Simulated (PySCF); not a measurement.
## Structure elucidation problem

The spectra below were simulated for a compound C7H8O2.

$^{1}$H NMR (600 MHz, computed): δ 10.31 (s, 1H), 6.37 (s, 1H), 4.24 (s, 3H), 2.35 (s, 3H).

$^{13}$C{$^{1}$H} NMR (computed): δ 193.1 (CH), 168.0 (C), 121.3 (CH), 111.1 (C), 80.9 (C), 60.7 (CH3), 6.5 (CH3).

PySCF 2.14.0 with density-fitted response routines calculation with PBE0/pcSseg-1 with gauge-including orbitals and geometry from GFN2-xTB; one conformer, non-relativistic Hamiltonian, one averaged value for each set of equivalent atoms, isolated molecule.

Chemical shifts δ = σref − σ; $^{1}$H (31.72 ppm) and $^{13}$C (186.93 ppm) against TMS, all at this level.

Which candidate is it?
A. O=C1C=C[C@H](C2CC2)O1
B. C#C[C@H]1CCC(=O)OC1
C. CC#C/C=C(\C=O)OC
D. OCc1ccc(O)cc1
E. CCC1C(=O)C=CC1=O

Answers

C. 

- The formula gives 4 degrees of unsaturation (no ring in the answer).
- 7 carbon signals for 7 carbons: no two carbons are equivalent.
- Carbon types of the structure: 3 × C, 2 × CH, 2 × CH3, which accounts for all hydrogens.
- δC 193.1: aldehyde carbonyl carbon; low-lying n→π* states of the double bond to the heteroatom give a large paramagnetic term (-258 ppm).
- δC 168.0: alkene carbon bearing oxygen; an sp2 carbon further deshielded by the attached heteroatom.
- δC 111.1, 80.9: alkyne carbon.
- δC 60.7: methyl carbon bonded to O; the inductive effect lowers its shielding.
- δH 10.31: hydrogen on an aldehyde carbonyl carbon; the formyl region, downfield of aromatic protons.

The others: OCc1ccc(O)cc1 would give 5 carbon signals, not 7; C#C[C@H]1CCC(=O)OC1 would give 8 signals for carbon-bound and other non-exchanging H, not 4; O=C1C=C[C@H](C2CC2)O1 would give 8 signals for carbon-bound and other non-exchanging H, not 4; CCC1C(=O)C=CC1=O would give 5 carbon signals, not 7.

Shifts are as computed. Against solution values, carbons near 30 ppm lie about +3 ppm off and those near 130 ppm about +5 ppm. Of 1211 compounds with measured shifts, 218 miss one by over three times the rms of a fit or turn the order of signals round; such compounds aren't used in these exercises. No couplings were computed; multiplicities are counted from neighbouring protons, with m where these are inequivalent, close in shift, in a saturated or five-membered ring or joined by F or P, and br s for small geminal =CH2 splittings.

Time and hardware: 5 timed runs behind this (PBE0/pcSseg-1 NMR shielding; inputs of 17 atoms) took 28 s to 2.4 min of wall time each (median 54 s), on one thread of various AMD EPYC and Intel Xeon processors (where recorded). Some hosts were shared, so the times are rough.
